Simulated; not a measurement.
Species: At LXXIX. Configuration: [He] 2s2 2p3 (the NIST ground configuration). Calculated with a radial shooting solver on a logarithmic mesh with Libxc functionals: scalar-relativistic Kohn-Sham, SCAN, spin-polarised, spherical densities, finite nucleus; open shells are filled with parallel spins first (spin-orbit coupling, left out, can overturn this in heavy ions); meta-GGA in the generalised Kohn-Sham scheme; Fermi nuclear charge, rms radius 5.5391 fm.

Radial electron density D(r) = 4 pi r^2 rho(r):

| r (bohr) | D(r) (e/bohr) | spin D(r) |
|---|---|---|
| 0.001511 | 25.13 | 0.00754 |
| 0.001663 | 28.47 | 0.0111 |
| 0.001816 | 31.84 | 0.0155 |
| 0.001999 | 35.87 | 0.0222 |
| 0.0022 | 40.27 | 0.0314 |
| 0.002403 | 44.65 | 0.0430 |
| 0.002645 | 49.78 | 0.0600 |
| 0.002911 | 55.27 | 0.0833 |
| 0.003205 | 61.07 | 0.115 |
| 0.0035 | 66.63 | 0.154 |
| 0.003852 | 72.86 | 0.211 |
| 0.00424 | 79.20 | 0.288 |
| 0.00463 | 84.98 | 0.382 |
| 0.005097 | 91.11 | 0.518 |
| 0.00561 | 96.91 | 0.699 |
| 0.006127 | 101.7 | 0.916 |
| 0.006744 | 106.3 | 1.23 |
| 0.007423 | 109.9 | 1.63 |
| 0.008171 | 112.4 | 2.16 |
| 0.008923 | 113.4 | 2.78 |
| 0.009822 | 113.2 | 3.64 |
| 0.01081 | 111.4 | 4.74 |
| 0.01181 | 108.4 | 5.98 |
| 0.013 | 103.9 | 7.66 |
| 0.01431 | 98.20 | 9.72 |
| 0.01562 | 92.36 | 12.0 |
| 0.0172 | 85.76 | 14.9 |
| 0.01893 | 79.47 | 18.3 |
| 0.02083 | 74.13 | 22.1 |
| 0.02275 | 70.51 | 26.0 |
| 0.02504 | 68.37 | 30.5 |
| 0.02757 | 68.31 | 35.1 |
| 0.0301 | 69.98 | 39.3 |
| 0.03314 | 73.32 | 43.4 |
| 0.03648 | 77.50 | 46.8 |
| 0.03983 | 81.24 | 49.0 |
| 0.04384 | 84.19 | 50.0 |
| 0.04826 | 84.97 | 49.4 |
| 0.05312 | 82.84 | 47.1 |
| 0.05801 | 78.06 | 43.5 |
| 0.06386 | 69.94 | 38.2 |
| 0.07029 | 59.49 | 32.1 |
| 0.07676 | 48.78 | 26.0 |
| 0.08449 | 37.00 | 19.6 |
| 0.093 | 26.22 | 13.9 |
| 0.1016 | 17.92 | 9.50 |
| 0.1118 | 10.95 | 5.84 |
| 0.1231 | 6.126 | 3.30 |
| 0.1355 | 3.113 | 1.70 |
| 0.1479 | 1.526 | 0.847 |
| 0.1628 | 0.6285 | 0.356 |
| 0.1792 | 0.2283 | 0.132 |
| 0.1957 | 0.07997 | 0.0475 |
| 0.2154 | 0.02206 | 0.0135 |

D(r) has 2 maxima, at r = 0.00921, 0.0475 bohr, and minima at 0.0263 bohr, inside which lie 2.16 electrons.

The run behind this took 0.1 s (wall time) on one thread (processor not recorded).
